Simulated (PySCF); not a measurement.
Predicted microwave data (PBE0-D3(BJ)/def2-SVP geometry optimisation, gas phase (PySCF)) for one isomer of C7H5F3O:

* Rotational constants: A = 1933, B = 942.0, C = 711.9 MHz
* Dipole components: |μa| = 3.63 D, |μb| = 1.00 D, |μc| = 0.00 D
* Inertial defect: -87.92 u·Å²
* κ: -0.62

Task: Which candidate fits, each taken in the one conformer that was computed?
A. `[OH:1][c:2]1[cH:3][cH:4][cH:5][cH:6][c:7]1[C:8]([F:9])([F:10])[F:11]` with H–O1–C2–C3 0° (2-(trifluoromethyl)phenol)
B. `[F:1][C:2]([F:3])([F:4])[O:5][c:6]1[cH:7][cH:8][cH:9][cH:10][cH:11]1` with C2–O5–C6–C7 -168°
C. `[CH2:1]=[CH:2][C:3]1=[C:4]([O:5][C:6]([F:7])([F:8])[F:9])[C:10]1=[CH2:11]` with C1–C2–C3–C4 180°, C3–C4–O5–C6 4°
D. `[OH:1][c:2]1[cH:3][cH:4][c:5]([C:6]([F:7])([F:8])[F:9])[cH:10][cH:11]1` with H–O1–C2–C3 180°

Result: A. It is Oc1ccccc1C(F)(F)F, an asymmetric top, point group Cs. The candidates at the same level (rigid rotor, commonest isotopes):

| SMILES | A (MHz) | B (MHz) | C (MHz) | μa (D) | μb (D) | μc (D) | Δ (u·Å²) | point group | rotor |
| --- | --- | --- | --- | --- | --- | --- | --- | --- | --- |
| Oc1ccc(C(F)(F)F)cc1 | 2847 | 627.9 | 564.8 | 3.08 | 1.37 | 0.06 | -87.56 | C1 | near-prolate asymmetric top |
| C=CC1=C(OC(F)(F)F)C1=C | 1851 | 713.9 | 565.6 | 0.28 | 1.74 | 0.01 | -87.38 | near Cs | asymmetric top |
| Oc1ccccc1C(F)(F)F | 1933 | 942.0 | 711.9 | 3.63 | 1.00 | 0.00 | -87.92 | Cs | asymmetric top |
| FC(F)(F)Oc1ccccc1 | 2851 | 679.2 | 606.6 | 1.99 | 0.24 | 0.05 | -88.17 | C1 | near-prolate asymmetric top |

`C=CC1=C(OC(F)(F)F)C1=C` has B 24 % too low; `Oc1ccc(C(F)(F)F)cc1` has A 47 % too high; `FC(F)(F)Oc1ccccc1` has A 47 % too high. In the right answer the mirror of this Cs structure is the ab plane, so μc vanishes by symmetry (the 0.01 D computed is a residue). No structure here is proved a minimum.

Run times: 4 timed runs behind this (PBE0-D3(BJ)/def2-SVP geometry optimisation; inputs of 16 atoms) needed 2.5 to 5.5 min of wall time each, on one thread of Arm Neoverse V1 or Intel Xeon Platinum 8488C (where recorded). Some hosts were shared with other jobs.
